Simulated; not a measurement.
Task: Coulomb parameter of the 3d shell of the iron ion Fe2+ in the model configuration [Ar] 3d5 4p1, as a second difference U = [E(n + 1) + E(n - 1) - 2 E(n)] / (1)^2 with all orbitals relaxed. "Bare": the charge of the atom changes with n. "Screened": the 4p shell takes up the change at fixed total charge, which measures U(3d,3d) + U(4p,4p) - 2 U(3d,4p). Calculated with a radial shooting solver on a logarithmic mesh with Libxc functionals: scalar-relativistic Kohn-Sham, r2SCAN, spin-unpolarised, spherical densities, finite nucleus; meta-GGA in the generalised Kohn-Sham scheme; Fermi nuclear charge, rms radius 3.7377 fm. Estimate both.

Result: U(bare) = 17.244 eV, U(screened by 4p) = 5.334 eV, against the Slater integral F0(3d,3d) = 25.079 eV with frozen orbitals.

Time and hardware: 5 timed runs behind this took 0.1 to 0.12 s of wall time each (median 0.1 s), on one thread (processor not recorded).
